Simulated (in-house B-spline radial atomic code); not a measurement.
Radial electron density of Po IX (Po8+), [Xe] 4f14 5d8. Method: scalar-relativistic (X2C) BP86, spin-polarised, spherical fractional occupations, Fermi nucleus of rms radius 5.5628 fm. Calculated with a B-spline radial code for spherical atoms.

One-electron X2C: radii and densities carry no picture-change correction, so inner-shell <1/r> comes out high (for 1s by about 2 % at Z = 33, 5 % at 54, 10 % at 75, 30 % at 118) and <r> low.

Columns: r (bohr), 4πr²n(r) (electrons per bohr), bar.

```
0.000238    3.782 #
0.000293    4.989 #
0.000359    6.509 ##
0.000442    8.507 ##
0.000543    11.04 ###
0.000667    14.26 ####
0.000819    18.32 #####
 0.00101    23.52 ######
 0.00124    29.82 ########
 0.00152    37.44 ##########
 0.00187     46.7 #############
 0.00229    57.25 ################
 0.00282    69.48 ###################
 0.00346    82.45 #######################
 0.00426    95.83 ##########################
 0.00523      108 ##############################
 0.00642    117.7 ################################
 0.00789    123.3 ##################################
  0.0097    123.6 ##################################
  0.0119    118.8 #################################
  0.0146    110.9 ###############################
   0.018    104.5 #############################
  0.0221    105.4 #############################
  0.0272    117.3 ################################
  0.0334    137.4 ######################################
   0.041    155.7 ###########################################
  0.0504    159.6 ############################################
  0.0619    145.7 ########################################
   0.076    128.1 ###################################
  0.0934    127.2 ###################################
   0.115    143.9 ########################################
   0.141    149.8 #########################################
   0.173    125.2 ###################################
   0.213    92.73 ##########################
   0.262    88.73 ########################
   0.321    101.8 ############################
   0.395    94.17 ##########################
   0.485    63.58 ##################
   0.596    38.19 ###########
   0.733    29.04 ########
     0.9    24.52 #######
    1.11    16.41 #####
    1.36     8.01 ##
    1.67    2.683 #
    2.05   0.5844 
    2.52  0.07408 
     3.1 0.004849 
    3.81 0.0001409
```

On this grid the curve has 4 maxima, near 0.0097, 0.0504, 0.141, 0.321 bohr.

The 5d up radial function P(r) = rR(r), positive near the nucleus:

| r (bohr) | P |
| --- | --- |
| 0.00523 | 0.00131 |
| 0.00789 | 0.003785 |
| 0.0119 | 0.01068 |
| 0.018 | 0.02908 |
| 0.0272 | 0.07341 |
| 0.041 | 0.1639 |
| 0.0619 | 0.3036 |
| 0.0934 | 0.4057 |
| 0.141 | 0.252 |
| 0.213 | -0.2532 |
| 0.321 | -0.5878 |
| 0.485 | -0.06583 |
| 0.733 | 0.8618 |
| 1.11 | 1.061 |
| 1.67 | 0.5211 |
| 2.52 | 0.09335 |
| 3.81 | 0.004094 |

Timing: the calculation behind this took 0.24 s (wall time) on one thread (processor not recorded).
